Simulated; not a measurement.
The numbers below are computed, except where a source is named.
All-electron atom: the palladium ion Pd3+ in [Kr] 4d6.5 5p0.5 (fractional occupations, a model configuration). Level of theory: scalar-relativistic Kohn-Sham, r2SCAN, spin-polarised, spherical densities, finite nucleus; open shells are filled with parallel spins first (spin-orbit coupling, left out, can overturn this in heavy ions); meta-GGA in the generalised Kohn-Sham scheme; Fermi nuclear charge, rms radius 4.5318 fm (a radial shooting solver on a logarithmic mesh with Libxc functionals).

Unscreened Slater integrals over Kohn-Sham orbitals (cm^-1). They are taken over the spin-up orbitals.

integral,value
"F0(5p,5p)",71918
"F2(5p,5p)",39225
"F0(5p,4d)",88393
"F2(5p,4d)",27459
"G1(5p,4d)",10414
"G3(5p,4d)",9248.1
"F0(5p,4p)",90783
"F2(5p,4p)",22270
"G0(5p,4p)",4567.3
"G2(5p,4p)",5934.8
"F0(5p,4s)",91569
"G1(5p,4s)",6380.6
"F0(4d,4d)",155530
"F2(4d,4d)",78777
"F4(4d,4d)",51911
"F0(4d,4p)",171330
"F2(4d,4p)",85975
"G1(4d,4p)",108490
"G3(4d,4p)",66706
"F0(4d,4s)",176630
"G2(4d,4s)",80484
"F0(4p,4p)",193180
"F2(4p,4p)",101920
"F0(4p,4s)",200950
"G1(4p,4s)",136970
"F0(4s,4s)",209890

Derived for the open shells (J is the average intra-shell exchange parameter used in DFT+U). 4d: Racah B = F2/49 - 5 F4/441 = 1019 cm^-1, C = 35 F4/441 = 4120 cm^-1, C/B = 4.04, F4/F2 = 0.659, J = (F2 + F4)/14 = 9335 cm^-1. 5p: J = F2/5 = 7845 cm^-1.

Cost: the run behind this took 0.17 s on one thread (processor not recorded).
